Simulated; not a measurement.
Calculated with an electronic-structure code (gas phase, PBE0-D4/def2-TZVP geometries, no zero-point term in ΔE). CBS: MP2 limit from def2 TZ/QZ plus the TZ coupled-cluster correction, frozen cores. This one scheme is used for every species. Functionals use def2-TZVPP. HSE06 is defined as in plane-wave codes. One conformer a species, not always the lowest.

`CNCC#CS` + `BO` → `BOC#CS` + `CNC`  (substitution at a C–C bond)

| level | ΔE (kJ/mol) |
| --- | --- |
| B2PLYP | 90.9 |
| HSE06 | 87.6 |
| BHLYP | 86.5 |
| MP2/def2-TZVPP | 102.8 |

Q: What does CCSD(T)/CBS give? (Estimate.)

A: The calculation gave: +98.5 kJ/mol. The listed levels differ from it by -7.6, -10.9, -12.0, 4.3 kJ/mol.

Largest T1 diagnostic among the species: 0.015.

Leaving LDA and LC-ωPBE aside and taking each functional with its dispersion term where it has one, the values, not all of them listed here, spread over 12.0 kJ/mol, from BLYP-D4 to PBE-QIDH. From PBE to PBE0 (25 % exact exchange), in def2-TZVPP and without D4, ΔE moves by +3.9 kJ/mol.

CCSD(T)/CBS has its own doubt, a few kJ/mol and more with outer-core shells, so smaller differences from it don't rank the levels.

Wall-clock times of runs on species here (5 to 13 atoms): BLYP-D4/def2-TZVPP single point (4 runs), 0.65 to 3.4 s each; PBE0-D4/def2-TZVP vibrational analysis (4 runs), 13 s to 2.6 min each. They ran on 2 to 4 threads of AMD EPYC 9R45 or Arm Neoverse V1 (where recorded). Some hosts were shared, and the program was a development build.
